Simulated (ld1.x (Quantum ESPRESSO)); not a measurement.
Plane-wave convergence, TM potential for francium

* Element: francium (Fr)
* Generator: ld1.x (Quantum ESPRESSO) 7.5
* Type: norm-conserving Troullier–Martins (Kleinman–Bylander form)
* Functional: LDA (PZ)
* Relativity: scalar-relativistic
* Frozen core: [Xe] 4f14 5d10
* Valence charge: 9
* Reference configuration: 6s2 6p6 6d0 7s0.75 7p0 (charge +0.25)
* Partial waves: 6s (bound): rc 2.55 bohr; 6p (bound): rc 3.35 bohr; 6d (bound, empty): rc 4.20 bohr
* Local potential: all-electron potential smoothed inside 2.35 bohr (lloc = -1)
* Core correction: none

Occupied shells without a wave of their own: 7s. They enter only through the test configuration that unscreens the potential.

The pseudo-atom Hamiltonian at the reference potential is diagonalised in spherical Bessel functions j_l(qr) that vanish at 20 bohr, with q² up to the cutoff. All-electron valence levels (Ry): 6s -2.1989, 7s -0.2389, 6p -0.9959, 7p -0.0985, 6d -0.0870.

**Question.** How do the lowest levels (Ry) of each channel move with the cutoff, and are there ghosts?

**Answer.**

```json
{"cutoff (Ry)": "8", "s #1": "-2.1695", "s #2": "-0.2478", "s #3": "-0.0310", "p #1": "-0.9955", "p #2": "-0.0996", "d #1": "-0.0869", "f #1": "0.0459", "Σ f·Δε (mRy)": "63.4"}
{"cutoff (Ry)": "10", "s #1": "-2.1866", "s #2": "-0.2482", "s #3": "-0.0310", "p #1": "-0.9956", "p #2": "-0.0997", "d #1": "-0.0869", "f #1": "0.0459", "Σ f·Δε (mRy)": "28.7"}
{"cutoff (Ry)": "15", "s #1": "-2.1951", "s #2": "-0.2483", "s #3": "-0.0311", "p #1": "-0.9959", "p #2": "-0.0998", "d #1": "-0.0869", "f #1": "0.0459", "Σ f·Δε (mRy)": "9.6"}
{"cutoff (Ry)": "18", "s #1": "-2.1956", "s #2": "-0.2491", "s #3": "-0.0314", "p #1": "-0.9959", "p #2": "-0.0998", "d #1": "-0.0869", "f #1": "0.0459", "Σ f·Δε (mRy)": "7.9"}
{"cutoff (Ry)": "21", "s #1": "-2.1968", "s #2": "-0.2499", "s #3": "-0.0317", "p #1": "-0.9959", "p #2": "-0.0998", "d #1": "-0.0869", "f #1": "0.0459", "Σ f·Δε (mRy)": "4.8"}
{"cutoff (Ry)": "25", "s #1": "-2.1980", "s #2": "-0.2505", "s #3": "-0.0319", "p #1": "-0.9959", "p #2": "-0.0998", "d #1": "-0.0869", "f #1": "0.0459", "Σ f·Δε (mRy)": "2.0"}
{"cutoff (Ry)": "35", "s #1": "-2.1987", "s #2": "-0.2508", "s #3": "-0.0320", "p #1": "-0.9959", "p #2": "-0.0998", "d #1": "-0.0869", "f #1": "0.0459", "Σ f·Δε (mRy)": "0.3"}
{"cutoff (Ry)": "40", "s #1": "-2.1988", "s #2": "-0.2508", "s #3": "-0.0320", "p #1": "-0.9959", "p #2": "-0.0998", "d #1": "-0.0869", "f #1": "0.0459", "Σ f·Δε (mRy)": "0.2"}
{"cutoff (Ry)": "400", "s #1": "-2.1989", "s #2": "-0.2508", "s #3": "-0.0320", "p #1": "-0.9959", "p #2": "-0.0998", "d #1": "-0.0869", "f #1": "0.0459", "Σ f·Δε (mRy)": "0.0"}
```

Result: no extra level below or beside the all-electron valence levels (s, p, d, f tested); 10 mRy is reached at 15 Ry and 1 mRy at 30 Ry.

Run time: the run behind this took 3.1 s (wall time) on one thread (processor not recorded).
